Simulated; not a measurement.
Exchange energies: the exact (Fock) value of the Kohn-Sham orbitals and density-functional approximations, in hartree. Species: Au+ [Xe] 4f14 5d10; Kr3+ [Ar] 3d10 4s2 4p3; Ar [Ar]; Eu [Xe] 4f7 6s2; C2+ [He] 2s2. Calculated with a radial shooting solver on a logarithmic mesh with Libxc functionals: non-relativistic Kohn-Sham, PBE, spin-polarised, spherical densities, point nucleus. Every spin shell is full or empty, so the densities are truly spherical. Functionals are evaluated on that one density, not self-consistently.

functional       Au+      Kr3+        Ar        Eu       C2+
exact       -337.972  -92.7511  -30.1460  -230.294  -4.30517
LDA          -325.14   -87.610   -27.852   -220.63   -3.7527
PW91         -338.21   -92.788   -30.110   -230.69   -4.2786
PW86         -336.76   -92.804   -30.274   -229.98   -4.3371
SOGGA        -331.94   -90.407   -29.118   -225.91   -4.0723
G96          -339.63   -93.080   -30.171   -231.57   -4.2990
EV93         -336.34   -92.793   -30.438   -229.66   -4.5051
APBE         -338.90   -93.167   -30.312   -231.29   -4.3320
revTPSS      -335.01   -92.021   -29.990   -228.48   -4.3181
SCAN         -338.22   -92.993   -30.238   -230.80   -4.2919
r2SCAN       -337.45   -92.742   -30.156   -230.20   -4.2888
MS2          -335.80   -92.369   -30.157   -229.14   -4.3300
TASK         -331.84   -90.516   -29.264   -225.70   -4.1886
MVS          -338.30   -92.800   -30.097   -230.65   -4.2821

Time and hardware: 5 timed runs behind this needed 0.09 to 0.32 s of wall time each (median 0.2 s), on one thread (processor not recorded).
